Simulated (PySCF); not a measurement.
CH9N2Tl.
Cartesian coordinates in Å at the PBE0-D3(BJ)/def2-SVP level; atoms count from 1:
```xyz
13
CH9N2Tl angstrom
C      1.916    0.420   -0.031
N      0.754   -0.205    0.558
Tl    -0.669   -1.306   -0.714
N     -1.948    0.624    0.265
H      1.631    0.971   -0.943
H      2.372    1.165    0.651
H      2.734   -0.269   -0.331
H      1.031   -0.750    1.374
H     -1.404   -2.618    0.129
H     -0.520   -0.768   -2.347
H     -1.030    0.788    0.721
H     -2.670    0.502    0.971
H     -2.191    1.427   -0.311
```

Method used: PySCF 2.14.0, PBE0-D3(BJ)/def2-SVP geometry optimisation, gas phase, def2 core potentials past Kr.

Take the most abundant isotopes and a rigid rotor. The values belong to one conformer with, in the numbering `[CH3:1][NH:2][TlH2-:3][NH3+:4]`, C1–N2–Tl3–N4 -117°.

**Question.** Give the principal moments of inertia and the rotational constants in MHz.

**Answer.** Ia = 121.91, Ib = 216.23, Ic = 306.83 u·Å²; 505379 MHz·u·Å²/I gives A = 4145, B = 2337, C = 1647 MHz.

**Question.** Classify the top.

**Answer.** An asymmetric top: κ = (2 × 2337 − 4145 − 1647)/(4145 − 1647) = -0.45.

**Question.** Is it planar, by Δ = Ic − Ia − Ib?

**Answer.** Not planar: Δ = Ic − Ia − Ib = -31.31 u·Å². For a rigid frame Δ = −2 Σ m c², so Σ m c² = 15.66 u·Å² lies off the ab plane: 10.45 from hydrogen and 5.20 from heavier atoms. The atom farthest from that plane is 1.69 Å away.

**Question.** List the rotational levels J(Ka,Kc) to J = 3 (cm⁻¹).

**Answer.** Above 0(0,0):
J = 1: 1(0,1) 0.1329, 1(1,1) 0.1932, 1(1,0) 0.2162
J = 2: 2(0,2) 0.3933, 2(1,2) 0.4360, 2(1,1) 0.5051, 2(2,1) 0.6860, 2(2,0) 0.6914
J = 3: 3(0,3) 0.7720, 3(1,3) 0.7971, 3(1,2) 0.9344, 3(2,2) 1.0847, 3(2,1) 1.1101, 3(3,1) 1.4469, 3(3,0) 1.4477
Those of J = 1 are B + C, A + C and A + B.

**Question.** Predict some low-J microwave lines.

**Answer.** The dipole components are |μa| = 0.09 D, |μb| = 2.25 D, |μc| = 0.14 D. The squared components, which scale the intensities, stand as 0.00 : 1.00 : 0.00 (a : b : c). Some lines, for components of 0.1 D or more:

| type | branch | J(Ka,Kc) | MHz | lower level (cm⁻¹) |
| --- | --- | --- | --- | --- |
| b | Q | 1(1,0) ← 1(0,1) | 2498 | 0.133 |
| b | Q | 2(1,1) ← 2(0,2) | 3351 | 0.393 |
| c | Q | 3(2,2) ← 3(1,2) | 4506 | 0.934 |
| b | Q | 3(1,2) ← 3(0,3) | 4869 | 0.772 |
| b | R | 2(0,2) ← 1(1,1) | 5998 | 0.193 |
| c | R | 1(1,0) ← 0(0,0) | 6483 | 0.000 |
| b | Q | 3(2,2) ← 3(1,3) | 8622 | 0.797 |
| b | R | 3(0,3) ← 2(1,2) | 10073 | 0.436 |
| b | Q | 3(3,1) ← 3(2,2) | 10858 | 1.085 |
| c | R | 2(1,1) ← 1(0,1) | 11157 | 0.133 |
| b | R | 3(1,3) ← 2(0,2) | 12106 | 0.393 |
| b | R | 2(2,1) ← 1(1,0) | 14083 | 0.216 |
| b | R | 2(2,0) ← 1(1,1) | 14936 | 0.193 |
| c | R | 3(2,1) ← 2(1,1) | 18139 | 0.505 |
| c | R | 3(2,2) ← 2(1,2) | 19448 | 0.436 |
| c | R | 3(3,0) ← 2(2,0) | 22673 | 0.691 |
| b | R | 3(3,0) ← 2(2,1) | 22836 | 0.686 |

**Question.** Estimate the classical rotational partition function at 10 K, 50 K and 100 K.

**Answer.** Point group C1, symmetry number σ = 1; q = (√π/σ)·√((kT/h)³/(ABC)), k/h = 20836.6 MHz/K: 1330 at 10 K, 14900 at 50 K, 42200 at 100 K.

PBE0-D3(BJ)/def2-SVP frequencies: not computed here. Zero-point vibration and centrifugal distortion are left out. A rigid rotor knows nothing of inversion at nitrogen or internal rotation, which can split or shift real lines. Quadrupole hyperfine structure (14N) is left out.

Timing: the PBE0-D3(BJ)/def2-SVP geometry optimisation behind this (13 atoms in its input) took 83 s of wall time on one thread of Intel Xeon Platinum 8488C, with a peak memory of 0.5 GiB. The host was shared, so the time is rough.
